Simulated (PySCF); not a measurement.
PySCF job for GaClBr₂, SMILES [Br][Ga]([Br])[Cl], B3LYP/def2-TZVP. Geometry: PBE0-D3(BJ)/def2-SVP. The structure was generated by enumeration; whether it is a known compound was not checked.

```python
import numpy as np
from pyscf import gto, scf, dft, lo
from pyscf.data import radii
from pyscf.prop.polarizability import rks as pol

mol = gto.M(
    atom='''
    Ga    0.00000000    0.00000000    0.35457827
    Cl    0.00000000    0.00000000    2.48134793
    Br    0.00000000    1.96692702   -0.75964059
    Br    0.00000000   -1.96692702   -0.75964059
    ''',
    basis='def2-TZVP',
    charge=0,
    spin=0,
    symmetry=True,
    max_memory=1600,
    verbose=4,
)
mf = dft.RKS(mol, xc='b3lyp').density_fit(auxbasis='def2-universal-jkfit')
mf.grids.level = 3
mf.conv_tol = 1e-10
mf.max_cycle = 100
mf.kernel()
mf.analyze()

# [left out here: the lines that compute and print the populations, bond orders and multipoles]
```

Log of the run:

```
[...]
MO #87 (A1 #36), energy= 0.451452321899641 occ= 0
MO #88 (B2 #26), energy= 0.453696565445984 occ= 0
MO #89 (B1 #17), energy= 0.457595120478835 occ= 0
MO #90 (A1 #37), energy= 0.515412171562133 occ= 0
MO #91 (B2 #27), energy= 0.537704775208121 occ= 0
MO #92 (A2 #11), energy= 0.544203980678533 occ= 0
MO #93 (B1 #18), energy= 0.556517151978632 occ= 0
MO #94 (A1 #38), energy= 0.584135469461962 occ= 0
MO #95 (A1 #39), energy= 0.683752029197823 occ= 0
MO #96 (B2 #28), energy= 0.71307378291924 occ= 0
MO #97 (A2 #12), energy= 0.757980311916548 occ= 0
MO #98 (B1 #19), energy= 0.787065355821206 occ= 0
MO #99 (A1 #40), energy= 0.816223211233524 occ= 0
MO #100 (B2 #29), energy= 0.86523512552799 occ= 0
MO #101 (A1 #41), energy= 0.87913458694592 occ= 0
MO #102 (B2 #30), energy= 0.894111948432394 occ= 0
MO #103 (A1 #42), energy= 0.914088042655404 occ= 0
MO #104 (B2 #31), energy= 0.949922654382847 occ= 0
MO #105 (A1 #43), energy= 0.967118148997749 occ= 0
MO #106 (B1 #20), energy= 0.993025219296845 occ= 0
MO #107 (A2 #13), energy= 1.00914899531187 occ= 0
MO #108 (A1 #44), energy= 1.01706812211149 occ= 0
MO #109 (B1 #21), energy= 1.06259872991853 occ= 0
MO #110 (B2 #32), energy= 1.07170443436247 occ= 0
MO #111 (A1 #45), energy= 1.09769769524029 occ= 0
MO #112 (A2 #14), energy= 1.32681070045295 occ= 0
MO #113 (B1 #22), energy= 1.33158081672937 occ= 0
MO #114 (B2 #33), energy= 1.34024926390352 occ= 0
MO #115 (A1 #46), energy= 1.34362632959844 occ= 0
MO #116 (B1 #23), energy= 1.3848648926855 occ= 0
MO #117 (A2 #15), energy= 1.39310589952144 occ= 0
MO #118 (B2 #34), energy= 1.44376508385531 occ= 0
MO #119 (A1 #47), energy= 1.45092431252435 occ= 0
MO #120 (B2 #35), energy= 1.45422852378842 occ= 0
MO #121 (B2 #36), energy= 1.50389473268829 occ= 0
MO #122 (A2 #16), energy= 1.5039523493089 occ= 0
MO #123 (B1 #24), energy= 1.50719295635581 occ= 0
MO #124 (A1 #48), energy= 1.51010405187824 occ= 0
MO #125 (A2 #17), energy= 1.52189380989753 occ= 0
MO #126 (A1 #49), energy= 1.54135762870873 occ= 0
MO #127 (A1 #50), energy= 1.57150257011814 occ= 0
MO #128 (B2 #37), energy= 1.57855952792057 occ= 0
MO #129 (A2 #18), energy= 1.58187879843545 occ= 0
MO #130 (B1 #25), energy= 1.58833829864426 occ= 0
MO #131 (A1 #51), energy= 1.61168636668163 occ= 0
MO #132 (B2 #38), energy= 1.61404339567112 occ= 0
MO #133 (B1 #26), energy= 1.61495496484199 occ= 0
MO #134 (A1 #52), energy= 1.64320456007673 occ= 0
MO #135 (B2 #39), energy= 1.65873821505606 occ= 0
MO #136 (A1 #53), energy= 1.75703457161873 occ= 0
MO #137 (A2 #19), energy= 1.75845539358527 occ= 0
MO #138 (B1 #27), energy= 1.77552421408481 occ= 0
MO #139 (A2 #20), energy= 1.8337887686526 occ= 0
MO #140 (B2 #40), energy= 1.83560228640532 occ= 0
MO #141 (B1 #28), energy= 1.83889396138089 occ= 0
MO #142 (A1 #54), energy= 1.83985194184156 occ= 0
MO #143 (A1 #55), energy= 1.86509333308579 occ= 0
MO #144 (A1 #56), energy= 1.91381817904723 occ= 0
MO #145 (B2 #41), energy= 2.00169615072216 occ= 0
MO #146 (B2 #42), energy= 2.07160603238209 occ= 0
MO #147 (B1 #29), energy= 2.07249689808932 occ= 0
MO #148 (B2 #43), energy= 2.0878687794727 occ= 0
MO #149 (A2 #21), energy= 2.13346150152956 occ= 0
MO #150 (A1 #57), energy= 2.16078195049616 occ= 0
MO #151 (A1 #58), energy= 2.16345235106785 occ= 0
MO #152 (B1 #30), energy= 2.18425494507887 occ= 0
MO #153 (B2 #44), energy= 2.22478264262894 occ= 0
MO #154 (B1 #31), energy= 2.23738505480804 occ= 0
MO #155 (A1 #59), energy= 2.28178902366479 occ= 0
MO #156 (A2 #22), energy= 2.30999777086898 occ= 0
MO #157 (A1 #60), energy= 2.39108147296279 occ= 0
MO #158 (B2 #45), energy= 2.3950058794987 occ= 0
MO #159 (B1 #32), energy= 2.45940111493465 occ= 0
MO #160 (B2 #46), energy= 2.58872389577887 occ= 0
MO #161 (A1 #61), energy= 2.77850507421021 occ= 0
MO #162 (B1 #33), energy= 3.19952126616828 occ= 0
MO #163 (B2 #47), energy= 3.82228137250366 occ= 0
MO #164 (A1 #62), energy= 3.91744669146333 occ= 0
MO #165 (A2 #23), energy= 3.96603114439074 occ= 0
MO #166 (B1 #34), energy= 3.97099875525411 occ= 0
MO #167 (B2 #48), energy= 3.98426092153081 occ= 0
MO #168 (A1 #63), energy= 3.98622681065435 occ= 0
MO #169 (B1 #35), energy= 4.04301218704093 occ= 0
MO #170 (A2 #24), energy= 4.06668277116308 occ= 0
MO #171 (B2 #49), energy= 4.13398443605421 occ= 0
MO #172 (A1 #64), energy= 4.14101439728428 occ= 0
MO #173 (A1 #65), energy= 4.33184551138388 occ= 0
MO #174 (B2 #50), energy= 4.44668324444315 occ= 0
MO #175 (A1 #66), energy= 5.221420163174 occ= 0
MO #176 (B2 #51), energy= 7.35298584709411 occ= 0
MO #177 (A1 #67), energy= 7.44662581858491 occ= 0
MO #178 (B1 #36), energy= 10.6857974846467 occ= 0
MO #179 (B2 #52), energy= 10.7057630447961 occ= 0
MO #180 (A1 #68), energy= 11.0055814971711 occ= 0
MO #181 (A1 #69), energy= 24.8339145569062 occ= 0
 ** Mulliken pop on meta-lowdin orthogonal AOs  **
 ** Mulliken pop  **
pop of  0 Ga 1s           1.99997
pop of  0 Ga 2s           1.99962
pop of  0 Ga 3s           1.99653
pop of  0 Ga 4s           0.91787
pop of  0 Ga 5s           0.01566
pop of  0 Ga 6s           0.00108
pop of  0 Ga 2px          1.99996
pop of  0 Ga 2py          1.99996
pop of  0 Ga 2pz          1.99996
pop of  0 Ga 3px          1.99985
pop of  0 Ga 3py          1.99983
pop of  0 Ga 3pz          1.99983
pop of  0 Ga 4px          0.34581
pop of  0 Ga 4py          0.50963
pop of  0 Ga 4pz          0.51140
pop of  0 Ga 5px          0.00320
pop of  0 Ga 5py          0.01849
pop of  0 Ga 5pz          0.01802
pop of  0 Ga 6px          0.00023
pop of  0 Ga 6py          0.00053
pop of  0 Ga 6pz          0.00043
pop of  0 Ga 3dxy         1.99923
pop of  0 Ga 3dyz         1.99859
pop of  0 Ga 3dz^2        1.99823
pop of  0 Ga 3dxz         1.99924
pop of  0 Ga 3dx2-y2      1.99829
pop of  0 Ga 4dxy         0.00289
pop of  0 Ga 4dyz         0.00394
pop of  0 Ga 4dz^2        0.00301
pop of  0 Ga 4dxz         0.00299
pop of  0 Ga 4dx2-y2      0.00175
pop of  0 Ga 5dxy         0.00231
pop of  0 Ga 5dyz         0.00113
pop of  0 Ga 5dz^2        0.00088
pop of  0 Ga 5dxz         0.00224
pop of  0 Ga 5dx2-y2      0.00088
pop of  0 Ga 6dxy         0.00020
pop of  0 Ga 6dyz         0.00103
pop of  0 Ga 6dz^2        0.00082
pop of  0 Ga 6dxz         0.00023
pop of  0 Ga 6dx2-y2      0.00045
pop of  0 Ga 4f-3         0.00085
pop of  0 Ga 4f-2         0.00043
pop of  0 Ga 4f-1         0.00156
pop of  0 Ga 4f+0         0.00197
pop of  0 Ga 4f+1         0.00075
pop of  0 Ga 4f+2         0.00161
pop of  0 Ga 4f+3         0.00092
pop of  1 Cl 1s           1.99999
pop of  1 Cl 2s           1.99969
pop of  1 Cl 3s           1.84533
pop of  1 Cl 4s           0.00141
pop of  1 Cl 5s           0.00018
pop of  1 Cl 2px          1.99992
pop of  1 Cl 2py          1.99992
pop of  1 Cl 2pz          1.99990
pop of  1 Cl 3px          1.88069
pop of  1 Cl 3py          1.92843
pop of  1 Cl 3pz          1.56897
pop of  1 Cl 4px          0.00049
pop of  1 Cl 4py          0.00119
pop of  1 Cl 4pz          0.00133
pop of  1 Cl 5px          0.00008
pop of  1 Cl 5py          0.00009
pop of  1 Cl 5pz          0.00026
pop of  1 Cl 6px          0.00006
pop of  1 Cl 6py          0.00013
pop of  1 Cl 6pz          0.00004
pop of  1 Cl 3dxy         0.00003
pop of  1 Cl 3dyz         0.00258
pop of  1 Cl 3dz^2        0.00890
pop of  1 Cl 3dxz         0.00311
pop of  1 Cl 3dx2-y2      0.00005
pop of  1 Cl 4dxy         0.00001
pop of  1 Cl 4dyz         0.00016
pop of  1 Cl 4dz^2        0.00046
pop of  1 Cl 4dxz         0.00019
pop of  1 Cl 4dx2-y2      0.00001
pop of  1 Cl 4f-3         0.00000
pop of  1 Cl 4f-2         0.00000
pop of  1 Cl 4f-1         0.00021
pop of  1 Cl 4f+0         0.00063
pop of  1 Cl 4f+1         0.00023
pop of  1 Cl 4f+2         0.00001
pop of  1 Cl 4f+3         0.00000
pop of  2 Br 1s           1.99997
pop of  2 Br 2s           1.99928
pop of  2 Br 3s           1.99883
pop of  2 Br 4s           1.89154
pop of  2 Br 5s           0.00167
pop of  2 Br 6s           0.00178
pop of  2 Br 2px          1.99998
pop of  2 Br 2py          1.99998
pop of  2 Br 2pz          1.99998
pop of  2 Br 3px          1.99976
pop of  2 Br 3py          1.99970
pop of  2 Br 3pz          1.99975
pop of  2 Br 4px          1.87338
pop of  2 Br 4py          1.59030
pop of  2 Br 4pz          1.81941
pop of  2 Br 5px          0.00060
pop of  2 Br 5py          0.00172
pop of  2 Br 5pz          0.00136
pop of  2 Br 6px          0.00017
pop of  2 Br 6py          0.00033
pop of  2 Br 6pz          0.00028
pop of  2 Br 3dxy         1.99992
pop of  2 Br 3dyz         1.99992
pop of  2 Br 3dz^2        1.99993
pop of  2 Br 3dxz         1.99993
pop of  2 Br 3dx2-y2      1.99992
pop of  2 Br 4dxy         0.00223
pop of  2 Br 4dyz         0.00530
pop of  2 Br 4dz^2        0.00146
pop of  2 Br 4dxz         0.00076
pop of  2 Br 4dx2-y2      0.00373
pop of  2 Br 5dxy         0.00017
pop of  2 Br 5dyz         0.00037
pop of  2 Br 5dz^2        0.00014
pop of  2 Br 5dxz         0.00007
pop of  2 Br 5dx2-y2      0.00026
pop of  2 Br 6dxy         0.00000
pop of  2 Br 6dyz         0.00002
pop of  2 Br 6dz^2        0.00001
pop of  2 Br 6dxz         0.00000
pop of  2 Br 6dx2-y2      0.00002
pop of  2 Br 4f-3         0.00025
pop of  2 Br 4f-2         0.00017
pop of  2 Br 4f-1         0.00029
pop of  2 Br 4f+0         0.00021
pop of  2 Br 4f+1         0.00000
pop of  2 Br 4f+2         0.00048
pop of  2 Br 4f+3         0.00018
pop of  3 Br 1s           1.99997
pop of  3 Br 2s           1.99928
pop of  3 Br 3s           1.99883
pop of  3 Br 4s           1.89154
pop of  3 Br 5s           0.00167
pop of  3 Br 6s           0.00178
pop of  3 Br 2px          1.99998
pop of  3 Br 2py          1.99998
pop of  3 Br 2pz          1.99998
pop of  3 Br 3px          1.99976
pop of  3 Br 3py          1.99970
pop of  3 Br 3pz          1.99975
pop of  3 Br 4px          1.87338
pop of  3 Br 4py          1.59030
pop of  3 Br 4pz          1.81941
pop of  3 Br 5px          0.00060
pop of  3 Br 5py          0.00172
pop of  3 Br 5pz          0.00136
pop of  3 Br 6px          0.00017
pop of  3 Br 6py          0.00033
pop of  3 Br 6pz          0.00028
pop of  3 Br 3dxy         1.99992
pop of  3 Br 3dyz         1.99992
pop of  3 Br 3dz^2        1.99993
pop of  3 Br 3dxz         1.99993
pop of  3 Br 3dx2-y2      1.99992
pop of  3 Br 4dxy         0.00223
pop of  3 Br 4dyz         0.00530
pop of  3 Br 4dz^2        0.00146
pop of  3 Br 4dxz         0.00076
pop of  3 Br 4dx2-y2      0.00373
pop of  3 Br 5dxy         0.00017
pop of  3 Br 5dyz         0.00037
pop of  3 Br 5dz^2        0.00014
pop of  3 Br 5dxz         0.00007
pop of  3 Br 5dx2-y2      0.00026
pop of  3 Br 6dxy         0.00000
pop of  3 Br 6dyz         0.00002
pop of  3 Br 6dz^2        0.00001
pop of  3 Br 6dxz         0.00000
pop of  3 Br 6dx2-y2      0.00002
pop of  3 Br 4f-3         0.00025
pop of  3 Br 4f-2         0.00017
pop of  3 Br 4f-1         0.00029
pop of  3 Br 4f+0         0.00021
pop of  3 Br 4f+1         0.00000
pop of  3 Br 4f+2         0.00048
pop of  3 Br 4f+3         0.00018
 [note: PySCF takes these on meta-Lowdin orbitals]
 ** Mulliken atomic charges  **
charge of    0Ga =      0.63569
charge of    1Cl =     -0.24464
charge of    2Br =     -0.19552
charge of    3Br =     -0.19552
Dipole moment(X, Y, Z, Debye):  0.00000,  0.00000, -0.34467
Mulliken charges [ 0.5788 -0.2101 -0.1844 -0.1844] spin [0. 0. 0. 0.]
lowdin charges [-0.6858  0.2224  0.2317  0.2317] spin [0. 0. 0. 0.]
meta_lowdin charges [ 0.6357 -0.2446 -0.1955 -0.1955] spin [0. 0. 0. 0.]
IAO charges [ 0.6574 -0.2713 -0.193  -0.193 ] spin [0. 0. 0. 0.]
bond order Ga1-Cl2: Mayer 1.154, Wiberg (Lowdin) 1.878
bond order Ga1-Br3: Mayer 1.152, Wiberg (Lowdin) 1.894
bond order Ga1-Br4: Mayer 1.152, Wiberg (Lowdin) 1.894
dipole / D [ 0.     -0.     -0.3447] traceless quadrupole (Buckingham) / D A [[ 4.6107  0.      0.    ]
 [ 0.     -1.0564  0.    ]
 [ 0.      0.     -3.5543]]
ESP charges [ 0.4529 -0.1752 -0.1389 -0.1389]
Isotropic polarizability 78.3364852833
Polarizability anisotropy 38.4008639194
```

The run converged.
